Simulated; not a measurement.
Spin states of LiCl, started from a rough parent molecule geometry. Each multiplicity (1, 3) was relaxed separately, from its own frozen-core CCSD(T)/6-31G geometry; that of the singlet:

```xyz
2

Li    -0.6577    -0.5806    -0.6065
Cl     0.6577     0.5806     0.6065
```

Charge 0. Energies are electronic, without zero-point terms. Runs at multiplicity 5 are not shown (unconverged, doubtful or too high), so this orders the listed states alone. The multiplicity alone is fixed; the spatial state is the one that the search reached.

Results with frozen-core full CI/6-31G (restricted for the singlet, unrestricted otherwise):

```tsv
state	ΔE (kcal/mol)	<S²> of the reference	point group	bonding	Hessian
singlet	0.0	0.00	C∞v	same bonds	minimum
triplet	91.7	2.00	C∞v	separated Li + Cl (closest contact Li···Cl 5.5 Å), [Cl].[Li]	shallow minimum of a very loose contact (lowest mode 18 cm⁻¹)
```

- singlet: Distances (Å): Li1–Cl2 2.133.
- triplet: Shortest distance (Å): Li1···Cl2 5.48.

Full CI is exact only within this basis and frozen core, and gives the lowest state of the symmetry of its starting determinant. Frozen core orbitals: 5, fewer than the noble-gas cores hold.
triplet: Which piece holds the spin is not read from the run.
triplet: Distances between the pieces and their soft modes are only loosely converged.
